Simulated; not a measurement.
Species: Rb. Configuration: [Kr] 5s1. Calculated with a radial shooting solver on a logarithmic mesh with Libxc functionals: non-relativistic Kohn-Sham, OLYP, spin-polarised, spherical densities, point nucleus; open shells are filled with parallel spins first (spin-orbit coupling, left out, can overturn this in heavy ions); relativity is left out, which matters for an element this heavy.

Local quantities along the radius. ELF = 1/(1 + alpha^2) is the electron localisation function; alpha = (tau - tau_W)/tau_unif compares the Pauli kinetic energy density with that of the uniform gas (summed over spins).

r (bohr)	ELF	alpha
0.002966	1.000	0.02006
0.004085	1.000	0.02243
0.005581	0.999	0.02605
0.007625	0.999	0.03199
0.0105	0.998	0.04272
0.01434	0.996	0.06293
0.0196	0.989	0.1064
0.02699	0.955	0.2177
0.03687	0.790	0.5154
0.05037	0.419	1.177
0.06936	0.312	1.484
0.09476	0.575	0.8595
0.1295	0.775	0.5393
0.1783	0.637	0.7547
0.2436	0.274	1.628
0.3327	0.489	1.023
0.4582	0.772	0.5440
0.626	0.678	0.6887
0.8552	0.229	1.834
1.178	0.429	1.153
1.609	0.839	0.4373
2.198	0.721	0.6222
3.027	0.160	2.290
4.136	0.289	1.569
5.65	0.985	0.1218
7.78	1.000	0.009504
10.63	1.000	0.0004803
14.52	1.000	0.00001157

On this mesh the ELF has minima near r = 0.059, 0.24, 1.0, 3.5 bohr, which separate the shells, and maxima near 0.13 (0.77), 0.46 (0.77), 1.6 (0.84).

The calculation behind this needed 0.28 s of wall time on one thread (processor not recorded).
